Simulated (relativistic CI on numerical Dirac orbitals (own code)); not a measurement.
Method of calculation: Dirac-Coulomb-Breit CI, orbitals from a KLI potential per configuration, model QED (radiative potential, 1s self-energy scaled to tabulated hydrogen-like ionisation energies up to Z = 110 and extrapolated), unscaled Slater integrals (own radial code, finite nucleus).

The strongest absorption lines from the ground level of an ion, among the configurations computed and to levels below about 5310 eV (vacuum wavelength in nm, gf): 0.40576 (0.11), 0.58300 (0.051), 0.63704 (0.078), 0.65048 (1.6), 0.75365 (0.79), 1.8984 (2.6), 2.4449 (0.76), 3.0356 (0.0065).

Question: Which ion is it?
A. Ts LXXIV
B. Ts LXX
C. Ts LXXII
D. Rg LXVI

Answer: C. Ts LXXII has 46 electrons and the ground level 4s²4p⁶4d¹⁰ ¹S0; the strongest line goes to 4s²4p⁶4d⁹4f ¹P°1. The pattern of lines fixes the number of electrons, and along that sequence the line energies rise steadily with the charge (about as its square where n changes within one kind of shell, about linearly where n is kept but much faster in heavy ions where fine structure, which grows about as Z⁴, sets the gap, and irregularly where shells cross), which fixes Z. Configurations outside the model, such as inner-shell arrays, can give stronger lines. At this charge energies of transitions that change n are usually good to better than 1 %, and those within a shell (Δn = 0) to a few per cent.

LS names give the leading component of a level, which can be under half, so a name can repeat, a term be missing and a line seem to break the LS rules.

Run time: the calculation behind this took 1.6 s on one thread of Intel Xeon 6975P-C (Granite Rapids). The host was shared with other jobs.
